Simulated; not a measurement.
Several settings on one geometry of Cr tetrapyrazinoporphyrazine (C24H8CrN16) (that of the charge 0 quintet, r2SCAN-D4/def2-SVP). The program on 2 threads of AMD EPYC 7R13 on a shared host and a share (18 GiB) of an NVIDIA H100 80GB HBM3; times are rough.

```xyz
49

C     0.6953    6.4080    0.0166
C    -0.7203    6.4055    0.0202
N    -1.4494    5.2889    0.0189
C    -0.7142    4.1768    0.0155
C     0.6970    4.1792    0.0140
N     1.4283    5.2940    0.0136
C     1.1239    2.7819    0.0088
N     2.3855    2.3958    0.0041
C     2.7758    1.1356   -0.0008
N     1.9840    0.0042    0.0022
C     2.7796   -1.1244   -0.0025
N     2.3935   -2.3860   -0.0003
C     1.1333   -2.7764    0.0036
N     0.0018   -1.9848    0.0024
C    -1.1269   -2.7804    0.0036
N    -2.3884   -2.3943    0.0002
C    -2.7787   -1.1341   -0.0018
N    -1.9870   -0.0027    0.0022
C    -2.7825    1.1261    0.0008
N    -2.3964    2.3876    0.0064
C    -1.1362    2.7779    0.0104
N    -0.0047    1.9863    0.0076
C    -4.1799    0.6992   -0.0063
N    -5.2944    1.4308   -0.0131
C    -6.4085    0.6979   -0.0191
C    -6.4062   -0.7177   -0.0182
N    -5.2898   -1.4470   -0.0135
C    -4.1775   -0.7120   -0.0077
C    -0.6999   -4.1779    0.0086
N    -1.4309   -5.2927    0.0143
C    -0.6976   -6.4066    0.0206
C     0.7178   -6.4039    0.0209
N     1.4468   -5.2871    0.0148
C     0.7114   -4.1752    0.0087
C     4.1769   -0.6977   -0.0107
N     5.2913   -1.4296   -0.0160
C     6.4053   -0.6966   -0.0232
C     6.4031    0.7190   -0.0265
N     5.2869    1.4487   -0.0187
C     4.1746    0.7135   -0.0101
H     1.2361    7.3623    0.0161
H    -1.2645    7.3579    0.0233
H    -7.3628    1.2386   -0.0254
H    -7.3588   -1.2615   -0.0226
H    -1.2383   -7.3609    0.0262
H     1.2620   -7.3562    0.0268
H     7.3599   -1.2370   -0.0274
H     7.3560    1.2622   -0.0353
Cr   -0.0015    0.0007    0.0045
```

Totals from different functionals, basis sets or treatments of relativity can't be compared as stabilities.

The 6-31G sets use Cartesian d functions.

(1) Give the basis size and estimate the energy, ⟨S²⟩, dipole and time of these runs.

```csv
run,method,charge,state,further keys
1,UKS r2SCANh-D3(BJ)-ATM/def2-SVP,0,quintet,"fitting: {mean_field: def2-universal-jkfit}; final_grid: {core_spheres: 5, valence_spheres: 4, degree: 11}; scf: {lower_state_search: off}; forces asked"
2,ROKS BLYP-D3(BJ)/6-31G,0,quintet,fitting: {mean_field: def2-universal-jkfit}; scf: {lower_state_search: off}; forces asked
3,ROKS ωB97/6-31G*,0,quintet,fitting: {mean_field: def2-universal-jkfit}; scf: {omitted_lower_state_checks: [starts]}; forces asked
```

## Answers

(1) 
```tsv
run	functions	energy (Eh)	⟨S²⟩	dipole (D)	wall time
1	631	-2837.5296	6.04	0.00	14 s
2	405	-2839.0566	–	0.00	9 s
3	652	-2839.6135	–	0.00	40 s
```
